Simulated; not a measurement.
All-electron atom: Tm2+ in [Xe] 4f13.

Calculated with a radial shooting solver on a logarithmic mesh with Libxc functionals: Dirac Kohn-Sham, PBEsol, spin-unpolarised, spherical densities, finite nucleus; open shells fill j = l - 1/2 first; Fermi nuclear charge, rms radius 5.2256 fm.

Energy parts (eV):
total: -369414.76
kinetic: 408914.84
electron-nucleus: -914767.75
Hartree: 144118.64
exchange-correlation: -7680.49

Orbitals (lengths in bohr, moments of r in powers of bohr; r(max) is where P^2 peaks; r(90%) holds 90 % of the orbital's charge):
| orbital | occ. | eigenvalue (eV) | r(max) | <r> | r(90%) |
|---|---|---|---|---|---|
| 1s1/2 | 2 | -59194.25 | 0.01262 | 0.02002 | 0.0363 |
| 2s1/2 | 2 | -9993.804 | 0.07210 | 0.08433 | 0.131 |
| 2p1/2 | 2 | -9528.598 | 0.05403 | 0.07009 | 0.116 |
| 2p3/2 | 4 | -8549.014 | 0.06036 | 0.07748 | 0.126 |
| 3s1/2 | 2 | -2256.776 | 0.2036 | 0.2206 | 0.324 |
| 3p1/2 | 2 | -2051.648 | 0.1912 | 0.2103 | 0.316 |
| 3p3/2 | 4 | -1844.831 | 0.2044 | 0.2242 | 0.336 |
| 3d3/2 | 4 | -1494.053 | 0.1611 | 0.1973 | 0.308 |
| 3d5/2 | 6 | -1448.834 | 0.1647 | 0.2016 | 0.313 |
| 4s1/2 | 2 | -455.7588 | 0.4649 | 0.4980 | 0.716 |
| 4p1/2 | 2 | -373.2450 | 0.4665 | 0.5063 | 0.738 |
| 4p3/2 | 4 | -326.5033 | 0.4947 | 0.5384 | 0.784 |
| 4d3/2 | 4 | -190.5975 | 0.4963 | 0.5654 | 0.851 |
| 4d5/2 | 6 | -182.0967 | 0.5054 | 0.5768 | 0.868 |
| 4f5/2 | 6 | -18.2016 | 0.4931 | 0.7892 | 1.38 |
| 4f7/2 | 7 | -17.0023 | 0.4987 | 0.8090 | 1.43 |
| 5s1/2 | 2 | -67.9035 | 1.093 | 1.230 | 1.78 |
| 5p1/2 | 2 | -45.6020 | 1.193 | 1.386 | 2.04 |
| 5p3/2 | 4 | -39.8249 | 1.282 | 1.496 | 2.21 |

The highest occupied level is 4f7/2 at -17.002 eV. Summed over all electrons, <r^2> = 36.61 bohr^2, which gives a Langevin (diamagnetic) susceptibility term of -29 x 10^-6 cm^3/mol. The density falls to 0.001 e/bohr^3 at r = 3.32 bohr. For comparison, the ionisation energy in NIST's Atomic Spectra Database is 23.66 eV (semi-empirical). In exact Kohn-Sham theory the highest level is minus the ionisation energy, but local and semilocal functionals leave it too shallow, through self-interaction and a potential that decays too fast; potentials with the right tail come closer. The electron density at the nucleus is 9.483e+05 e/bohr^3.

Beside tabulated values, note that spin-unpolarised runs miss the spin-polarisation part of the exchange energy of open shells.

Cost: the run behind this took 0.21 s of wall time on one thread (processor not recorded).
